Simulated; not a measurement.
Question: U36+, configuration [Kr] 4d10 4f10. Calculated with a radial shooting solver on a logarithmic mesh with Libxc functionals: Dirac Kohn-Sham, PBE, spin-unpolarised, spherical densities, finite nucleus; open shells fill j = l - 1/2 first; Fermi nuclear charge, rms radius 5.8571 fm. Some entries of the table are withheld. Estimate them.

orbital  occ.  eigenvalue (eV)  <1/r> (bohr^-1)
1s1/2       2        -116921.3            122.4
2s1/2       2        -22860.27            30.97
2p1/2       2        -22114.40            30.96
2p3/2       4        -18284.50            22.80
3s1/2       2        -6687.005            11.30
3p1/2       2        -6343.947            11.22
3p3/2       4        -5456.398            9.065
3d3/2       4              (1)            8.964
3d5/2       6              (2)            8.529
4s1/2       2        -2552.442            4.972
4p1/2       2        -2396.532            4.876
4p3/2       4        -2149.458            4.146
4d3/2       4              (3)            3.993
4d5/2       6              (4)            3.845
4f5/2       6        -1530.684            3.629
4f7/2       4        -1517.369            3.575

Answer: 
(1) 3d3/2 eigenvalue (eV): -4906.844
(2) 3d5/2 eigenvalue (eV): -4726.244
(3) 4d3/2 eigenvalue (eV): -1899.778
(4) 4d5/2 eigenvalue (eV): -1852.397

Cost: the run behind this took 0.14 s on one thread (processor not recorded).
